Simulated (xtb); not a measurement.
Species: CH2OSe, SMILES `O=C[SeH]` (charge 0, multiplicity 1).

Question: Give a relaxed geometry from GFN2-xTB in xtb.

Answer: This is not unique; one that fits is the end point of this relaxation (other conformers can exist; outside a Z-matrix the atoms follow the SMILES, hydrogens last).
Z-matrix (Å, degrees):
```
C
O 1 1.1865
H 1 1.0994 2 124.69
Se 1 1.9176 3 112.37 2 179.94
H 4 1.4518 1 94.69 3 0.09
```
